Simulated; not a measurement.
Species: Xe+. Configuration: [Kr] 4d10 5s2 5p5. Method: Dirac Kohn-Sham, PBE, spin-unpolarised, spherical densities, finite nucleus; open shells are shared between the two j in proportion to 2j + 1; Fermi nuclear charge, rms radius 4.7859 fm; computed with a radial shooting solver on a logarithmic mesh with Libxc functionals.

X-ray form factor f0, the Fourier transform of the density (f0(0) = 53):

| sin(theta)/lambda (1/angstrom) | f0 (electrons) |
|---|---|
| 0.05 | 52.093 |
| 0.1 | 49.687 |
| 0.15 | 46.488 |
| 0.2 | 43.157 |
| 0.25 | 40.067 |
| 0.3 | 37.320 |
| 0.4 | 32.671 |
| 0.5 | 28.773 |
| 0.6 | 25.470 |
| 0.8 | 20.630 |
| 1 | 17.591 |
| 1.25 | 14.876 |
| 1.5 | 12.484 |
| 2 | 8.561 |

The run behind this took 0.15 s on one thread of Arm Neoverse N1. The host was shared, so the time is rough.
